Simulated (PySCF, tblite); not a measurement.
Isomers of C4H4O4, one GFN2-xTB conformer each. Single-point energies are computed at PBE0/pcSseg-1 (PySCF, gas phase, no added dispersion term), electronic only.

```json
{"SMILES": "O=CO/C=C\\OC=O", "GFN2-xTB relative energy (kcal/mol)": "15.3"}
{"SMILES": "O=C1OCCOC1=O", "GFN2-xTB relative energy (kcal/mol)": "0.0"}
```

Conformers: `[O:1]=[CH:2][O:3]/[CH:4]=[CH:5]\[O:6][CH:7]=[O:8]` with O1–C2–O3–C4 0°, C2–O3–C4–C5 180°, C4–C5–O6–C7 180°, C5–O6–C7–O8 0°; `[O:1]=[C:2]1[O:3][CH2:4][CH2:5][O:6][C:7]1=[O:8]` with O1–C2–O3–C4 176°, C2–O3–C4–C5 -40°, O3–C4–C5–O6 64°, C4–C5–O6–C7 -40°.

Problem. What does PBE0/pcSseg-1 give for the same structures?

Solution. 
| SMILES | PBE0/pcSseg-1 E (Eh) | PBE0/pcSseg-1 (kcal/mol) | GFN2-xTB (kcal/mol) | point group |
| --- | --- | --- | --- | --- |
| O=C1OCCOC1=O | -455.18275 | 0.0 | 0.0 | C2 |
| O=CO/C=C\OC=O | -455.16097 | 13.7 | 15.3 | C2v |

Both levels put the same isomer lowest. As drawn, the higher has a C=C bond outside aromatic rings, which the lower lacks.

Problem. Which frontier levels, dipoles and rotational constants go with these structures?

Solution. 
```json
{"SMILES": "O=C1OCCOC1=O", "HOMO (eV, PBE0/pcSseg-1)": "-8.29", "LUMO (eV)": "-1.99", "dipole (D)": "6.26", "A, B, C (MHz)": "3055, 2497, 1505"}
{"SMILES": "O=CO/C=C\\OC=O", "HOMO (eV, PBE0/pcSseg-1)": "-7.50", "LUMO (eV)": "-1.07", "dipole (D)": "1.88", "A, B, C (MHz)": "11932, 793.4, 743.9"}
```

Problem. What happens when harmonic zero-point energies from GFN2-xTB frequencies are added?

Solution. 
| SMILES | ZPE (kcal/mol) | electronic (kcal/mol) | with ZPE (kcal/mol) |
| --- | --- | --- | --- |
| O=C1OCCOC1=O | 50.9 | 0.0 | 0.0 |
| O=CO/C=C\OC=O | 48.7 | 13.7 | 11.5 |

The zero-point energies span 2.2 kcal/mol. The order is unchanged.

Wall time of the runs with 12 atoms in the input: PBE0/pcSseg-1 NMR shielding in PySCF (2 runs), 15 to 20 s each. They ran on one thread of Arm Neoverse V1. Each time covers all that its run computed. The hosts were shared with other jobs.
